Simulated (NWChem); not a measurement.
|  | SMILES | formula | geometry optimised at |
|---|---|---|---|
| A | CC(=O)[SiH3] | C2H6OSi | PBE0/def2-SVP |
| B | CO[Si](OC)(OC)O[SiH3] | C3H12O4Si2 | PBE0/def2-SVP |
| C | C=C(F)C(=C)F | C4H4F2 | B3LYP/6-31G* (spherical d) |
| D | [SH][Pb][Cl] | PbHSCl, singlet | PBE-D3(BJ)/def2-SVP |

**Question.** Rank by dipole moment, lowest first, as NWChem gives it at PBE0/def2-SVP; def2 core potentials past Kr. Flexible species stand in one conformer each, which need not be the lowest.

**Answer.** C (0.00 D), B (0.91 D), A (2.36 D), D (4.83 D)
